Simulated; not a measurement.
Results of a calculation; reference values are marked as such.
Species: Th51+. Configuration: [Kr] 4d3. Level of theory: scalar-relativistic Kohn-Sham, r2SCAN, spin-polarised, spherical densities, finite nucleus; open shells are filled with parallel spins first (spin-orbit coupling, left out, can overturn this in heavy ions); meta-GGA in the generalised Kohn-Sham scheme; Fermi nuclear charge, rms radius 5.7848 fm (a radial shooting solver on a logarithmic mesh with Libxc functionals).

Radial electron density D(r) = 4 pi r^2 rho(r):

```
   r/bohr * D(r) (the largest magnitude, 174, reaches the edge; | marks zero)
 0.001277 |        *
 0.001624 |           *
 0.002064 |              *
 0.002624 |                   *
 0.003336 |                        *
 0.004207 |                             *
 0.005348 |                                  *
 0.006798 |                                      *
 0.008642 |                                        *
  0.01099 |                                       *
  0.01385 |                                     *
  0.01761 |                                   *
  0.02239 |                                     *
  0.02846 |                                            *
  0.03618 |                                                    *
  0.04563 |                                                      *
  0.05801 |                                                *
  0.07375 |                                         *
  0.09375 |                                            *
   0.1192 |                                                 *
   0.1515 |                                         *
   0.1911 |                        *
   0.2429 |                 *
   0.3088 |                *
   0.3925 |         *
    0.499 |  *
   0.6293 *
      0.8 *
    1.017 *
```

D(r) has 4 maxima, at r = 0.00899, 0.0431, 0.120, 0.276 bohr, and minima at 0.0179, 0.0780, 0.255 bohr, inside which lie 1.85, 10.83, 29.78 electrons.

Run time: the run behind this took 0.11 s of wall time on one thread (processor not recorded).
